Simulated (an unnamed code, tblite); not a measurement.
Cost and result up the ladder for Pt(allyl)Cl(PH3) (C₃H₈ClPPt) (14 atoms). The state is a singlet with charge 0. Geometry: B3LYP-D4/def2-SVP.

```xyz
14

Pt    0.429    0.290   -0.157
C     0.965   -1.638   -1.042
C    -0.440   -1.533   -0.888
C    -0.972   -1.257    0.405
H     1.576   -2.098   -0.258
H     1.395   -1.646   -2.046
H    -1.072   -1.401   -1.773
H    -0.533   -1.733    1.289
H    -2.038   -1.025    0.489
Cl    2.317    1.599   -0.799
P    -0.278    2.183    0.959
H    -0.415    3.356    0.180
H     0.577    2.676    1.975
H    -1.510    2.227    1.665
```

The unnamed code on 4 threads of Arm Neoverse N1 on a shared host; xTB runs through tblite. Times are rough, summed over both states, and most runs start from the orbitals of an earlier one. No level here is sound enough to serve as a yardstick. The other state is a doublet.

In the def2 sets Pt takes a core potential; there is no spin–orbit coupling. The xTB rows come from tblite. HOMO above LUMO, or a gap near zero within one spin, warns that the state may not be the lowest or that an electron is smeared out.

Run but left out: HF/def2-SVP, MP2/def2-SVP (charge +1 doublet: a determinant that CCSD turns far, T1 0.058).

Raw xTB energies of ions are shifted by several eV.

```
                            level  functions  wall time  vertical IE (eV)                                     remarks
                         GFN2-xTB         47          –             12.34                                           –
                         GFN1-xTB         55          –             13.86                                           –
                 PBE-D4/def2-TZVP        255       26 s              8.25  gap within one spin near zero (+1 doublet)
r2SCAN-D4/def2-TZVP (with forces)        255       83 s              8.32                                           –
```

Wall time of the runs with 14 atoms in the input: PBE-D4/def2-TZVP single point in the unnamed code (2 runs), 6 to 20 s each on 4 threads; r2SCAN-D4/def2-TZVP single point in the unnamed code (2 runs), 15 to 68 s each on 4 threads. They ran on Arm Neoverse N1. Each time covers all that its run computed. The machines were shared, so the times are rough. The unnamed code was a development build.
